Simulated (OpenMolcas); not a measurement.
## Rn⁵⁺: effect of the basis set

```
Program             : OpenMolcas
Method              : RASSCF
Active space        : 3 electrons in 9 orbitals (RAS2 6s 6p; RAS3 6d, at most 2 electrons)
State averaging     : 2S+1 = 4 odd, 1 root; 2S+1 = 2 odd, 11 roots; 2S+1 = 4 even, 3 roots; 2S+1 = 2 even, 9 roots
Spin-orbit coupling : RASSI with atomic mean-field integrals over the reference wave functions, term energies averaged over their components
```

A. ANO-R2 [8s7p5d3f1g], X2C, finite nucleus; cost of the order of 26 core-seconds
B. ANO-RCC-VTZP [8s7p5d3f2g], DKH2, point nucleus; cost about 26 core-seconds
C. ANO-RCC-VQZP [9s8p6d4f3g], DKH2, point nucleus; cost about 28 core-seconds
D. ANO-RCC [11s10p9d6f4g], DKH2, point nucleus; cost of the order of 2.6 core-minutes

Energies in cm-1 above 6s2 6p 2P* 1/2.

```csv
Level,A,B,C,D
6s2 6p 2P* 1/2,0.0,0.0,0.0,0.0
6s2 6p 2P* 3/2,38237,37888,37574,38173
6s 6p2 4P 1/2,103801,103845,103769,103377
6s 6p2 4P 3/2,127513,127245,126897,126972
6s 6p2 4P 5/2 [65 %],139575,139294,138815,139001
6s 6p2 2D 3/2,156011,155823,155520,155673
```

Among A to D the level of the table that moves most is 6s 6p2 4P 5/2 [65 %], by 760 cm-1 (lowest in C, highest in A).

The run also gave levels led by 6s 6p 6d, which use shells meant for correlation; these and all levels above them are left out. Spin-orbit splittings of 6p shells tend to come out small when the coupling is added on scalar orbitals. Some terms mix strongly with configurations of 6d, whose occupation reaches 0.23 (6s 6p2 2D) (figures for A; the like holds for B, C, D). Only configurations of the active space appear. Levels that lie high or do not pair safely by name in every column are left out.

A share in square brackets marks a mixed level and gives the weight of the term that names it, the lowest over the columns. * marks odd parity.

Hardware for the timed runs behind this: one thread of Intel Xeon Platinum 8375C (Ice Lake), where recorded. Some hosts were shared with other jobs.
